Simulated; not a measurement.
Reaction (substitution at a C–Al bond): `C=[CH][Al]([F])[F]` + `N[SiH2][AlH2]` → `C=CN[SiH2][AlH2]` + `[F][AlH][F]`

Gas-phase electronic energies from the program, PBE0-D4/def2-TZVP geometries. CCSD(T)/CBS is the MP2 limit (def2-TZVPP, def2-QZVPP) plus CCSD(T) − MP2 in def2-TZVPP, frozen cores. This one scheme is used for every species. Functionals use def2-TZVPP. One conformer a species, not always the lowest.

CCSD(T)/CBS gives -6.8 kJ/mol.

Another level gave -6.1 kJ/mol. Which?
A. r2SCAN/def2-TZVPP
B. HF/def2-TZVPP
C. CCSD/def2-TZVPP
D. B2PLYP/def2-TZVPP

D. B2PLYP -6.1, r2SCAN -26.1, HF/def2-TZVPP 22.8, CCSD/def2-TZVPP -1.2 kJ/mol.

Largest T1 diagnostic among the species: 0.016.

The D4 term adds −12.4 kJ/mol with B3LYP and −6.5 kJ/mol with PBE0; it sums over pairs of atoms, weighted by their polarisabilities, and B3LYP, whose exchange is more repulsive, gets the larger term. In def2-TZVPP, CCSD(T) changes the Hartree–Fock value by −32.4 kJ/mol (the triples alone add −8.5 kJ/mol) and MP2 changes it by −37.8 kJ/mol. From PBE to PBE0 (25 % exact exchange), in def2-TZVPP and without D4, ΔE moves by +4.4 kJ/mol.

B3LYP here is the variant with VWN-RPA as its local correlation; programs differ in this.

CCSD(T)/CBS has its own doubt, a few kJ/mol and more with outer-core shells, so smaller differences from it don't rank the levels.

Wall-clock times of runs on species here (4 to 13 atoms): PBE0-D4/def2-TZVPP single point (4 runs), 1.5 to 3 s each on 2 to 4 threads; PBE0-D4/def2-TZVP vibrational analysis (3 runs), 21 s to 1.9 min each on 2 threads. They ran on AMD EPYC 7B13 or AMD EPYC 9R45 (where recorded). Some hosts were shared, and the program was a development build.
